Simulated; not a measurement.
Excited configurations of Sg IX: one electron is placed in a higher orbital outside [Rn] 5f11. The ground configuration is [Rn] 5f12. All-electron calculation, scalar-relativistic Kohn-Sham, LDA (Slater exchange, Perdew-Wang correlation), spin-polarised, spherical densities, point nucleus; open shells are filled with parallel spins first (spin-orbit coupling, left out, can overturn this in heavy ions). Program: a radial shooting solver on a logarithmic mesh with Libxc functionals. Excitation = E - E(ground); binding = E(ion) - E, where the ion is the core of charge +9; n* = 9/sqrt(2 binding) in atomic units. These energies are relativistic, and a one-electron ion of charge +9 with no core already has n* below n in this formula (scalar-relativistic equation, point nucleus: 6d 5.999, 6f 6.000, 7s 6.998, 7p 6.999, 7d 6.999, 7f 7.000). The quantum defect is therefore taken as that value minus n*, so that it holds no relativistic shift of the bare ion.

| outer orbital | excitation (eV) | binding (eV) | n* | quantum defect | eigenvalue (eV) | <r> (bohr) |
|---|---|---|---|---|---|---|
| 6d | 48.120 | 106.65 | 3.215 | 2.785 | -99.692 | 1.553 |
| 6f | 88.451 | 66.319 | 4.076 | 1.923 | -61.629 | 2.179 |
| 7s | 59.039 | 95.731 | 3.393 | 3.605 | -90.690 | 2.010 |
| 7p | 77.617 | 77.153 | 3.779 | 3.219 | -73.130 | 2.374 |
| 7d | 95.680 | 59.090 | 4.319 | 2.681 | -55.959 | 2.899 |
| 7f | 112.43 | 42.343 | 5.102 | 1.898 | -39.980 | 3.783 |

The Delta-SCF ionisation energy is 154.77 eV (NIST Atomic Spectra Database: 152 eV, theoretical). Self-interaction in the functional shifts the binding energies and quantum defects, so they are the method's values and not measured ones. Open shells are spherical and high-spin; term and fine-structure splittings are not resolved. Spin-orbit splitting is averaged out at the scalar-relativistic level.

Timing: 8 timed runs behind this took 0.38 to 0.43 s of wall time each (median 0.41 s), on one thread (processor not recorded).
